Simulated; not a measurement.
A set of 12 reactions (ligand exchange), with CCSD(T)/CBS values in kJ/mol:

```json
{"reaction": "`C=[C]([AlH2])C(C)=N` + `CC(=N)O` → `C/C(O)=[N]\\[AlH2]` + `C=CC(C)=N`", "ΔE": "-85.0"}
{"reaction": "`CC[O][GeH3]` + `NCS` → `NC[S][GeH3]` + `CCO`", "ΔE": "-32.1"}
{"reaction": "`C=C(C)[SiH2]F` + `O[SiH2]O` → `O[SiH2]O[SiH2]F` + `C=CC`", "ΔE": "-125.9"}
{"reaction": "`[GaH2][NH][SiH2][SiH2][GeH3]` + H₂S → `S[SiH2][SiH2][GeH3]` + `[NH2][GaH2]`", "ΔE": "-2.0"}
{"reaction": "`OC(=S)[O][GeH3]` + `NBS` → `NB[S][GeH3]` + `OC(O)=S`", "ΔE": "-12.3"}
{"reaction": "`CB(C)C=S` + H₂S → `CB(C)S` + `C=S`", "ΔE": "-69.0"}
{"reaction": "`CB(N)[SiH3]` + H₂S → `CB([SiH3])S` + NH₃", "ΔE": "38.4"}
{"reaction": "`[BH2][GeH2][CH2][SiH3]` + H–F → `[BH2][GeH2][F]` + `C[SiH3]`", "ΔE": "-58.1"}
{"reaction": "`B[CH](B)[AlH2]` + `N[SiH2][SiH3]` → `[AlH2][NH][SiH2][SiH3]` + `BCB`", "ΔE": "-31.4"}
{"reaction": "`[NH2][GeH2][SiH2]O` + `CN[SiH2]F` → `CN([SiH2]O)[SiH2]F` + `[NH2][GeH3]`", "ΔE": "-60.9"}
{"reaction": "`FCN[SiH2]Cl` + `NBO` → `NBO[SiH2]Cl` + `NCF`", "ΔE": "-51.4"}
{"reaction": "`[SiH3]CN[SiH2]Cl` + `FCS` → `FCS[SiH2]Cl` + `NC[SiH3]`", "ΔE": "8.4"}
```

Isolated molecules relaxed with PBE0-D4/def2-TZVP; ΔE leaves out vibrations. CCSD(T)/CBS is the MP2 limit (def2-TZVPP, def2-QZVPP) plus CCSD(T) − MP2 in def2-TZVPP, frozen cores. This one scheme is used for every species. DFT in def2-TZVPP. B3LYP here is the variant with VWN-RPA as its local correlation; programs differ in this. For Ga, Ge outer-core shells are correlated without core-valence functions, which leaves a few kJ/mol of doubt a bond. Scalar relativity is left out up to krypton. One conformer a species, not always the lowest. Close contacts that the SMILES don't draw, and that count in the energies: H···Al 2.01 Å in `B[CH](B)[AlH2]`.

Q: Give the mean, mean absolute and largest difference (level minus CCSD(T)/CBS, kJ/mol) for: r2SCAN-D4, B3LYP-D4, ωB97X-V, ωB97M-V, B2PLYP, PBE, PBE0, CCSD/def2-TZVPP, CCSD(T)/def2-TZVPP, HF/def2-QZVPP, MP2/def2-QZVPP, SCS-MP2/def2-QZVPP, HF/CBS(def2), MP2/CBS(def2). (Best estimate.)

A: Computed: 
```json
{"level": "r2SCAN-D4", "mean": "-1.1", "mean absolute": "5.2", "largest": "-17.0"}
{"level": "B3LYP-D4", "mean": "-1.1", "mean absolute": "4.7", "largest": "-18.0"}
{"level": "ωB97X-V", "mean": "-0.8", "mean absolute": "3.4", "largest": "-18.2"}
{"level": "ωB97M-V", "mean": "-0.1", "mean absolute": "2.4", "largest": "-13.8"}
{"level": "B2PLYP", "mean": "-2.8", "mean absolute": "6.0", "largest": "-21.5"}
{"level": "PBE", "mean": "0.7", "mean absolute": "9.9", "largest": "25.1"}
{"level": "PBE0", "mean": "-0.5", "mean absolute": "7.2", "largest": "16.3"}
{"level": "CCSD/def2-TZVPP", "mean": "-0.7", "mean absolute": "4.3", "largest": "-9.7"}
{"level": "CCSD(T)/def2-TZVPP", "mean": "0.3", "mean absolute": "2.3", "largest": "4.7"}
{"level": "HF/def2-QZVPP", "mean": "-9.6", "mean absolute": "18.0", "largest": "-43.5"}
{"level": "MP2/def2-QZVPP", "mean": "-1.1", "mean absolute": "1.6", "largest": "-6.9"}
{"level": "SCS-MP2/def2-QZVPP", "mean": "-2.3", "mean absolute": "4.6", "largest": "-9.8"}
{"level": "HF/CBS(def2)", "mean": "-9.6", "mean absolute": "18.1", "largest": "-43.9"}
{"level": "MP2/CBS(def2)", "mean": "-1.2", "mean absolute": "2.4", "largest": "-4.8"}
```

The largest T1 diagnostic in the set is 0.016, for `C=S` (customary mark 0.02).

CCSD(T)/CBS is a level of theory with its own doubt, and the functionals carry their triple-zeta basis error, so these figures describe this set and don't rank the functionals.

Wall times of runs on species here (2 to 15 atoms): PBE0-D4/def2-TZVPP single point (46 runs), 0.15 to 7.5 s each on 2 to 4 threads, plus one NVIDIA H100 GPU for 2 of the runs; r2SCAN-D4/def2-TZVPP single point (46 runs), 0.45 to 12 s each on 2 to 4 threads, plus one NVIDIA H100 GPU for 2 of the runs; wB97X-V/def2-TZVPP single point (46 runs), 0.4 to 15 s each on 2 to 4 threads, plus one NVIDIA H100 GPU for 2 of the runs; CCSD(T)/def2-QZVPP single point (7 runs), 0.75 to 34 s each on 2 to 4 threads, plus one NVIDIA H100 GPU for 2 of the runs; PBE0-D4/def2-TZVP relaxation (46 runs), 0.6 s to 3.9 min each on 2 to 4 threads, plus one NVIDIA H100 GPU for 2 of the runs; PBE0-D4/def2-TZVP vibrational analysis (33 runs), 1.2 s to 3.9 min each on 2 to 4 threads, plus one NVIDIA H100 GPU for 2 of the runs. They ran on various AMD EPYC, Arm Neoverse and Intel Xeon processors (where recorded). Some hosts and some GPUs were shared with other jobs. The program was a development build.
